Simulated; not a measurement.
Neutral hafnium, 72 electrons, occupied as [Xe] 4f14 5d2 6s2. All-electron calculation, scalar-relativistic Kohn-Sham, revPBE, spin-polarised, spherical densities, point nucleus; open shells are filled with parallel spins first (spin-orbit coupling, left out, can overturn this in heavy ions). Program: a radial shooting solver on a logarithmic mesh with Libxc functionals.

X-ray form factor f0, the Fourier transform of the density (f0(0) = 72):

sin(theta)/lambda (1/angstrom),f0 (electrons)
0.05,70.749
0.1,67.784
0.15,64.296
0.2,60.789
0.25,57.338
0.3,53.960
0.4,47.625
0.5,42.110
0.6,37.422
0.8,29.973
1,24.483
1.25,19.841
1.5,16.958
2,13.421

Run time: the calculation behind this took 0.52 s (wall time) on one thread of Arm Neoverse N1. The host was shared with other jobs.
